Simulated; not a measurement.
C3H3F3O (`FC[C@]1(F)O[C@@H]1F`): the same geometry under several functionals.

```yaml
crystal:
  periodic: [false, false, false]
  atoms:
    - {symbol: F, position_ang: [-1.063805, -1.994305, -0.404332]}
    - {symbol: C, position_ang: [-0.106781, -1.221975, 0.204611]}
    - {symbol: C, position_ang: [-0.467362, 0.223095, 0.084228]}
    - {symbol: F, position_ang: [-1.594121, 0.537743, 0.753377]}
    - {symbol: O, position_ang: [-0.371404, 0.829388, -1.175408]}
    - {symbol: C, position_ang: [0.489712, 1.282914, -0.182658]}
    - {symbol: F, position_ang: [1.791697, 0.999481, -0.372714]}
    - {symbol: H, position_ang: [0.856835, -1.398786, -0.275808]}
    - {symbol: H, position_ang: [-0.055536, -1.497354, 1.261670]}
    - {symbol: H, position_ang: [0.345866, 2.300400, 0.170235]}
basis:
  gaussian: {orbitals: def2-TZVPP}
hamiltonian: {xc: {name: wB97X-V}}
output: {orbitals: {seedname: orbitals}}
```

```sh
$ dft run in.yaml --threads 4 --pin off --events-out ev --progress --plain --max-ram 10444MiB
```

Output, abridged:

```
Functional definition: wB97X-V
1336 factors; their error is unknown
288 factors; integrals over basis functions are off by at most 6.1e-6 eV
mean field evaluation 1: about -13354.3891 eV, gradient 4.6e1 eV
mean field evaluation 2: about -13354.4941 eV, gradient 4.8e1 eV
mean field evaluation 4: about -13357.6217 eV, gradient 2.1e0 eV
mean field evaluation 8: about -13357.6407 eV, gradient 3.7e-2 eV
mean field evaluation 16: about -13357.6405 eV, gradient 2.9e-4 eV
mean field -13357.64047063 eV, -490.8842331616 hartree, gradient 3.3e-5 eV, S^2 0.000000; 0 other end points of the search recorded, 0 dependent functions left out
reference -13357.64046912 eV, -490.8842331062 hartree; 28, 28 occupied and 231, 231 virtual orbitals, 1336 factors
Total energy: -13357.64046912 eV, -490.8842331062 hartree
```

Hardware: 4 threads of an Arm Neoverse V1 on a shared host. Wall time 8 s, peak host memory 0.77 GiB.

The same input with `hamiltonian: {xc: r2scan, dispersion: d4}` and forces (abridged; 4.5 s):

```
Functional definition: r2SCAN
mean field evaluation 16: about -13355.7517 eV, gradient 1.1e-4 eV
mean field -13355.75170078 eV, -490.8148221499 hartree, gradient 4.3e-5 eV, S^2 0.000000
Total energy: -13355.79691484 eV, -490.8164837362 hartree
Atom 0 force    -0.279961    -0.197453    -0.174763 eV/Å
Atom 1 force     0.285600     0.148268     0.177623 eV/Å
Atom 2 force     0.271380    -0.257326     0.191916 eV/Å
Atom 3 force    -0.363383     0.072363     0.178411 eV/Å
Atom 4 force    -0.208175     0.040161    -0.622421 eV/Å
Atom 5 force    -0.093916     0.274552     0.340702 eV/Å
Atom 6 force     0.380905    -0.081953    -0.079880 eV/Å
Atom 7 force     0.005111    -0.000493    -0.007323 eV/Å
Atom 8 force    -0.003514    -0.004445     0.010501 eV/Å
Atom 9 force     0.005954     0.006326    -0.014765 eV/Å
Dipole moment:     0.314308     0.132908     0.343143 e Å
```

With the line `hamiltonian: {xc: pbe, dispersion: d4}` and forces (abridged; 2.5 s):

```
Functional definition: PBE
mean field evaluation 16: about -13348.2092 eV, gradient 1.5e-2 eV
mean field -13348.20924344 eV, -490.5376419554 hartree, gradient 2.0e-5 eV, S^2 0.000000
Total energy: -13348.38855164 eV, -490.5442314100 hartree
Atom 0 force    -0.507593    -0.446500    -0.331100 eV/Å
Atom 1 force     0.271875     0.197601     0.182169 eV/Å
Atom 2 force     0.266042    -0.427513     0.288611 eV/Å
Atom 3 force    -0.738831     0.166938     0.440106 eV/Å
Atom 4 force    -0.373541     0.101548    -1.100508 eV/Å
Atom 5 force    -0.017235     0.374792     0.365846 eV/Å
Atom 6 force     0.842755    -0.115048    -0.107382 eV/Å
Atom 7 force     0.245035    -0.044638    -0.088870 eV/Å
Atom 8 force     0.040806    -0.063581     0.257666 eV/Å
Atom 9 force    -0.029313     0.256402     0.093462 eV/Å
Dipole moment:     0.299972     0.127961     0.327331 e Å
```
